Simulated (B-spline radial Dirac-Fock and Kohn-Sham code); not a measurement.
**X-ray lines that fill the 3p3/2 vacancy in Th⁴⁺**

System: thorium as Th⁴⁺, configuration 1s2 2s2 2p6 3s2 3p6 3d10 4s2 4p6 4d10 4f14 5s2 5p6 5d10 6s2 6p6, inside a Watson sphere of charge -4 and radius 2.4 Å (a model of the Madelung potential; inside it an electron's potential energy is raised by 24.0 eV).

Input of the calculation (task.json; shells as n, l, electrons):

```json
{"items": [{
  "Z": 90,
  "q": 4,
  "cfg": [[1, 0, 2], [2, 0, 2], [2, 1, 6], [3, 0, 2], [3, 1, 6], [3, 2, 10], [4, 0, 2], [4, 1, 6], [4, 2, 10], [4, 3, 14], [5, 0, 2], [5, 1, 6], [5, 2, 10], [6, 0, 2], [6, 1, 6]],
  "A": 232,
  "rrms": 5.7848,
  "watson": [-4, 2.4],
  "do": ["binding", "quiet", "decay"],
  "holes": ["K", "L1", "L2", "L3", "M1", "M2", "M3", "M4", "M5", "N1", "N2", "N3", "N4", "N5", "N6", "N7"]
}]}
```

Launch: `python xray_run.py task.json out`

Calculated with a B-spline atomic structure program, using independent-particle radiative and Coulomb Auger rates from relativistic LDA hole-state orbitals, with Dirac-Fock energies.

| line | multipole | energy (eV) | width (meV) | share (%) |
| --- | --- | --- | --- | --- |
| M3-M4 | E1 | 560.6 | 0.154 | 0.127 |
| M3-M5 | E1 | 719.3 | 3.12 | 2.56 |
| M3-N1 | E1 | 2717.5 | 18.4 | 15.1 |
| M3-N2 | E2 | 2876.2 | 0.0607 | 0.0498 |
| M3-N3 | E2 | 3080.1 | 0.0510 | 0.0418 |
| M3-N4 | E1 | 3334.9 | 8.99 | 7.37 |
| M3-N5 | E1 | 3372.6 | 68.0 | 55.7 |
| M3-N6 | E2 | 3709.0 | 0.155 | 0.127 |
| M3-N7 | E2 | 3718.3 | 0.918 | 0.753 |
| M3-O1 | E1 | 3755.8 | 4.61 | 3.78 |
| M3-O4 | E1 | 3960.0 | 1.88 | 1.55 |
| M3-O5 | E1 | 3966.9 | 14.6 | 11.9 |
| M3-P1 | E1 | 4010.6 | 1.01 | 0.830 |

The listed lines hold 100.0 % of the radiative rate. The radiative width is 0.122 eV in the length form and 0.121 eV in the velocity form; the two differ because the transition energies are not eigenvalue differences of the potential that gave the orbitals.
